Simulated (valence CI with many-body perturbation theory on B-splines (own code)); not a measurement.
The numbers below are computed, except where a source is named.
Run record, Cf15+

The program does CI of the valence electrons with many-body perturbation theory for a frozen closed Dirac-Fock core.

Command, and the settings that its task file holds:

```sh
python run_cv.py task.json out
```

```
atom Cf  Z=98  mass_number=251  rms_radius_fm=5.8435
core [Xe] 4f14 5d10 5f1
valence 5f3 6s2
avg = 1
basis = S
breit = 1
cap = 10000
capref = 1200
cscale = 1
de = 0.0
dress = 0
eps = 2e-08
h = 0.27
hh = 1
l2 = 3
lcore = 6
maxit = 60
n2 = 5
natural = 1
nlev = 21
nno = [2, 2, 3, 3, 2]
nroot = 26
nsp = [3, 3, 2, 2, 0]
pt2 = 1
qed = 1
rpa = 1
s1 = 1
s2 = 1
s3 = 1
screen = 1
tol = 2e-05
```

(1) What became of the run, and why?

Results:

(1) It gave no result: the perturbation theory needs a core of closed shells. The program said: "the core must hold closed shells only".
